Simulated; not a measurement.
## Nudged elastic band run: C₂H₆BCl

input.yaml

```yaml
crystal:
  periodic: [false, false, false]
  atoms:
    - { symbol: B, position_ang: [-0.167892, 0.419067, -0.261974] }
    - { symbol: C, position_ang: [0.423579, 0.668645, 1.163481] }
    - { symbol: C, position_ang: [-0.286871, -0.990558, -0.931359] }
    - { symbol: H, position_ang: [0.290968, -1.765317, -0.414732] }
    - { symbol: Cl, position_ang: [-0.747023, 1.823831, -1.201855] }
    - { symbol: H, position_ang: [1.52222, 0.59833, 1.083077] }
    - { symbol: H, position_ang: [0.188803, 1.646516, 1.595492] }
    - { symbol: H, position_ang: [0.131562, -0.125159, 1.865317] }
    - { symbol: H, position_ang: [-1.344375, -1.29886, -0.904551] }
    - { symbol: H, position_ang: [-0.010972, -0.976495, -1.992796] }
basis:
  gaussian: { orbitals: "6-31G*" }
hamiltonian:
  xc: r2scan
neb:
  order_check: false
  images: 7
  f_tol: 0.05
  max_iterations: 60
  final_atoms:
    - { symbol: B, position_ang: [-0.39702084, 0.43882935, -1.60269401] }
    - { symbol: C, position_ang: [0.70416678, 0.21881513, 1.59550191] }
    - { symbol: C, position_ang: [-0.98174217, -0.81850732, -1.56486756] }
    - { symbol: H, position_ang: [1.1777071, -0.34695512, 0.78670207] }
    - { symbol: Cl, position_ang: [0.29931799, 1.97862869, -1.69782792] }
    - { symbol: H, position_ang: [1.20681379, 1.18330197, 1.70943604] }
    - { symbol: H, position_ang: [-0.35336972, 0.38278112, 1.36527271] }
    - { symbol: H, position_ang: [0.78530259, -0.34887005, 2.52675128] }
    - { symbol: H, position_ang: [-0.94691952, -1.45711751, -0.68568703] }
    - { symbol: H, position_ang: [-1.49425699, -1.23090626, -2.43248749] }
  initial_path:
    images:
      - { positions_ang: [[-0.167892, 0.419067, -0.261974], [0.423579, 0.668645, 1.163481], [-0.286871, -0.990558, -0.931359], [0.290968, -1.765317, -0.414732], [-0.747023, 1.823831, -1.201855], [1.52222, 0.59833, 1.083077], [0.188803, 1.646516, 1.595492], [0.131562, -0.125159, 1.865317], [-1.344375, -1.29886, -0.904551], [-0.010972, -0.976495, -1.992796]] }
      - { positions_ang: [[-0.22479977, 0.44099818, -0.3407374], [0.4127435, 0.59902558, 1.14747389], [-0.340025, -0.9649525, -0.94732889], [0.32688368, -1.41521667, -0.33337757], [-0.59425571, 1.86127577, -1.26840677], [1.50779334, 0.5719829, 1.0843372], [0.14334914, 1.55181718, 1.60511923], [0.11869531, -0.21302449, 1.81934433], [-1.1957718, -1.40131604, -0.76380421], [-0.1546137, -1.03058991, -2.00251979]] }
      - { positions_ang: [[-0.28170754, 0.46292936, -0.41950081], [0.401908, 0.52940617, 1.13146677], [-0.393179, -0.93934699, -0.96329879], [0.36279936, -1.06511634, -0.25202315], [-0.44148842, 1.89872054, -1.33495853], [1.49336668, 0.54563579, 1.08559739], [0.09789529, 1.45711836, 1.61474646], [0.10582862, -0.30088999, 1.77337165], [-1.04716859, -1.50377208, -0.62305742], [-0.29825539, -1.08468482, -2.01224358]] }
      - { positions_ang: [[-0.33861531, 0.48486055, -0.49826421], [0.3910725, 0.45978675, 1.11545966], [-0.446333, -0.91374149, -0.97926868], [0.39871504, -0.71501601, -0.17066872], [-0.28872113, 1.93616531, -1.4015103], [1.47894001, 0.51928869, 1.08685759], [0.05244143, 1.36241955, 1.62437369], [0.09296193, -0.38875548, 1.72739898], [-0.89856539, -1.60622812, -0.48231063], [-0.44189709, -1.13877973, -2.02196736]] }
      - { positions_ang: [[-0.39552308, 0.50679173, -0.57702762], [0.380237, 0.39016734, 1.09945254], [-0.499487, -0.88813599, -0.99523858], [0.43463072, -0.36491568, -0.0893143], [-0.13595384, 1.97361008, -1.46806206], [1.46451335, 0.49294158, 1.08811779], [0.00698757, 1.26772073, 1.63400091], [0.08009524, -0.47662098, 1.6814263], [-0.74996218, -1.70868417, -0.34156384], [-0.58553879, -1.19287464, -2.03169115]] }
      - { positions_ang: [[-0.39589752, 0.48980113, -0.83344422], [0.46121945, 0.34732929, 1.22346489], [-0.62005079, -0.87072882, -1.13764582], [0.62039982, -0.36042554, 0.1296898], [-0.02713589, 1.97486473, -1.52550353], [1.40008846, 0.66553168, 1.24344735], [-0.08310175, 1.04648583, 1.56681886], [0.25639708, -0.44468325, 1.89275755], [-0.79920152, -1.6457925, -0.42759464], [-0.81271834, -1.20238255, -2.13189024]] }
      - { positions_ang: [[-0.39627196, 0.47281054, -1.08986082], [0.54220189, 0.30449123, 1.34747723], [-0.74061458, -0.85332165, -1.28005307], [0.80616891, -0.3559354, 0.34869389], [0.08168207, 1.97611938, -1.58294499], [1.33566357, 0.83812177, 1.39877691], [-0.17319107, 0.82525093, 1.49963681], [0.43269891, -0.41274552, 2.10408879], [-0.84844085, -1.58290084, -0.51362543], [-1.03989789, -1.21189045, -2.23208932]] }
      - { positions_ang: [[-0.3966464, 0.45581995, -1.34627741], [0.62318433, 0.26165318, 1.47148957], [-0.86117838, -0.83591449, -1.42246032], [0.99193801, -0.35144526, 0.56769798], [0.19050003, 1.97737404, -1.64038646], [1.27123868, 1.01071187, 1.55410648], [-0.2632804, 0.60401602, 1.43245476], [0.60900075, -0.38080778, 2.31542004], [-0.89768018, -1.52000917, -0.59965623], [-1.26707744, -1.22139835, -2.33228841]] }
      - { positions_ang: [[-0.39702084, 0.43882935, -1.60269401], [0.70416678, 0.21881513, 1.59550191], [-0.98174217, -0.81850732, -1.56486756], [1.1777071, -0.34695512, 0.78670207], [0.29931799, 1.97862869, -1.69782792], [1.20681379, 1.18330197, 1.70943604], [-0.35336972, 0.38278112, 1.36527271], [0.78530259, -0.34887005, 2.52675128], [-0.94691952, -1.45711751, -0.68568703], [-1.49425699, -1.23090626, -2.43248749]] }
```

Launched with:

```bash
$ dft run input.yaml --threads 2 --pin off --max-ram 3072MiB --backend cpu --events-out ev --progress --plain --runs-dir out
```

Output, in part (warnings, iteration lines, the closing report on the highest movable image, with atoms numbered from 0):

```
NEB end point (image 0): max|allowed force component| = 2.563e-2 eV/Å (the criterion of neb.relax_end_points is 1.000e-2)
NEB end point (image 8): max|allowed force component| = 2.155e-2 eV/Å (the criterion of neb.relax_end_points is 1.000e-2)
NEB iter   1: max|band force component| = 1.069e1 eV/Å  barrier→ = 4.7444 eV  barrier← = 2.2382 eV  Δτ_max = 0.1965 Å  (246 SCF iters)
NEB iter   2: max|band force component| = 2.285e0 eV/Å  barrier→ = 3.2009 eV  barrier← = 0.6946 eV  Δτ_max = 0.1983 Å  (208 SCF iters)
NEB iter   3: max|band force component| = 1.160e0 eV/Å  barrier→ = 3.0901 eV  barrier← = 0.5838 eV  Δτ_max = 0.2000 Å  (206 SCF iters)
NEB iter   4: max|band force component| = 8.411e-1 eV/Å  barrier→ = 2.9530 eV  barrier← = 0.4468 eV  Δτ_max = 0.1988 Å  (196 SCF iters)
NEB iter   5: max|band force component| = 5.680e0 eV/Å  barrier→ = 3.2813 eV  barrier← = 0.7750 eV  Δτ_max = 0.1001 Å  (204 SCF iters)
NEB iter   6: max|band force component| = 9.841e-1 eV/Å  barrier→ = 2.9590 eV  barrier← = 0.4528 eV  Δτ_max = 0.1900 Å  (200 SCF iters)
NEB iter   7: max|band force component| = 7.142e-1 eV/Å  barrier→ = 2.9303 eV  barrier← = 0.4241 eV  Δτ_max = 0.0948 Å  (199 SCF iters)
NEB iter   8: max|band force component| = 3.535e-1 eV/Å  barrier→ = 2.8993 eV  barrier← = 0.3930 eV  CI = image 5  Δτ_max = 0.2000 Å  (200 SCF iters)
NEB iter   9: max|band force component| = 1.099e0 eV/Å  barrier→ = 3.1708 eV  barrier← = 0.6645 eV  CI = image 5  Δτ_max = 0.0999 Å  (206 SCF iters)
NEB iter  10: max|band force component| = 4.952e-1 eV/Å  barrier→ = 3.1251 eV  barrier← = 0.6189 eV  CI = image 5  Δτ_max = 0.0966 Å  (197 SCF iters)
NEB iter  11: max|band force component| = 4.676e-1 eV/Å  barrier→ = 3.1088 eV  barrier← = 0.6025 eV  CI = image 5  Δτ_max = 0.0504 Å  (198 SCF iters)
NEB iter  12: max|band force component| = 2.205e-1 eV/Å  barrier→ = 3.1047 eV  barrier← = 0.5985 eV  CI = image 5  Δτ_max = 0.0566 Å  (205 SCF iters)
NEB iter  13: max|band force component| = 1.169e-1 eV/Å  barrier→ = 3.1036 eV  barrier← = 0.5974 eV  CI = image 5  Δτ_max = 0.0297 Å  (205 SCF iters)
NEB iter  14: max|band force component| = 1.951e-1 eV/Å  barrier→ = 3.1019 eV  barrier← = 0.5956 eV  CI = image 5  Δτ_max = 0.0148 Å  (190 SCF iters)
NEB iter  15: max|band force component| = 5.611e-2 eV/Å  barrier→ = 3.1011 eV  barrier← = 0.5949 eV  CI = image 5  Δτ_max = 0.0182 Å  (199 SCF iters)
NEB iter  16: max|band force component| = 4.054e-2 eV/Å  barrier→ = 3.1002 eV  barrier← = 0.5939 eV  CI = image 5  Δτ_max = 0.0169 Å  (200 SCF iters)
NEB iter  17: max|band force component| = 8.049e-2 eV/Å  barrier→ = 3.0997 eV  barrier← = 0.5934 eV  CI = image 5  Δτ_max = 0.0296 Å  (30 SCF iters)
NEB iter  18: max|band force component| = 2.902e-1 eV/Å  barrier→ = 3.0995 eV  barrier← = 0.5932 eV  CI = image 5  Δτ_max = 0.0149 Å  (202 SCF iters)
NEB iter  19: max|band force component| = 1.933e-1 eV/Å  barrier→ = 3.0993 eV  barrier← = 0.5931 eV  CI = image 5  Δτ_max = 0.0148 Å  (192 SCF iters)
NEB iter  20: max|band force component| = 1.834e-1 eV/Å  barrier→ = 3.0993 eV  barrier← = 0.5931 eV  CI = image 5  Δτ_max = 0.0074 Å  (190 SCF iters)
NEB iter  21: max|band force component| = 1.260e-1 eV/Å  barrier→ = 3.0993 eV  barrier← = 0.5931 eV  CI = image 5  Δτ_max = 0.0074 Å  (193 SCF iters)
NEB iter  22: max|band force component| = 2.552e-2 eV/Å  barrier→ = 3.0993 eV  barrier← = 0.5931 eV  CI = image 5  Δτ_max = 0.0000 Å  (378 SCF iters)
Total energy: -15366.14362327 eV, -564.6953626091 hartree
Atom 0 at    -0.150686     0.334311    -0.575543 Å, force    -0.000390     0.001476     0.000603 eV/Å
Atom 1 at     0.406745     0.378823     1.115111 Å, force     0.001113     0.001361    -0.004262 eV/Å
Atom 2 at    -0.690529    -0.909795    -1.057158 Å, force     0.012347    -0.003328    -0.005836 eV/Å
Atom 3 at     0.824794    -0.279837    -0.018220 Å, force    -0.004909    -0.000523     0.003230 eV/Å
Atom 4 at     0.100061     1.913888    -1.374407 Å, force     0.000154    -0.000896     0.000529 eV/Å
Atom 5 at     1.395819     0.796536     1.329285 Å, force    -0.000100     0.000286     0.000450 eV/Å
Atom 6 at    -0.327939     1.146746     1.386095 Å, force    -0.000122     0.000109     0.001692 eV/Å
Atom 7 at     0.214163    -0.519630     1.707675 Å, force     0.000097    -0.000313     0.000360 eV/Å
Atom 8 at    -0.704343    -1.810116    -0.442497 Å, force    -0.001950     0.000255     0.000874 eV/Å
Atom 9 at    -1.068086    -1.050927    -2.070241 Å, force    -0.006241     0.001573     0.002359 eV/Å
Dipole moment:     0.147083    -0.329048     0.546434 e Å
```

The forces met the threshold. The band force fell under the threshold earlier too, but the program's further tests of the path sent the band on. Neighbouring images differ by up to 1.5 eV, so the band resolves the path poorly. A vibrational analysis at the climbing image gives one clearly imaginary mode, 806i cm⁻¹: a first-order saddle point. The orbitals stay closed-shell, which can raise the energy where a bond breaks towards radicals; this wasn't checked here.

Final band (atoms are numbered from 1 in the order of the input):

| image | path coordinate (Å) | energy (eV) | B1–C2 (Å) | C3–H4 (Å) | C2–H4 (Å) |
| --- | --- | --- | --- | --- | --- |
| 0 | 0.00 | 0.00 | 1.56 | 1.10 | 2.90 |
| 1 | 0.74 | 0.00 | 1.56 | 1.10 | 2.94 |
| 2 | 1.48 | 0.00 | 1.57 | 1.10 | 3.03 |
| 3 | 2.22 | 0.17 | 1.56 | 1.11 | 2.72 |
| 4 | 2.96 | 1.67 | 1.60 | 1.34 | 2.00 |
| 5 | 3.70 | 3.10 | 1.78 | 1.94 | 1.38 |
| 6 | 4.59 | 2.73 | 2.54 | 2.34 | 1.11 |
| 7 | 5.47 | 2.52 | 3.18 | 2.85 | 1.09 |
| 8 | 6.36 | 2.51 | 3.39 | 3.23 | 1.09 |

Time of the run: 3.1 min on 2 threads of Intel(R) Xeon(R) Platinum 8488C (Sapphire Rapids) (shared host), peak memory 0.17 GiB.
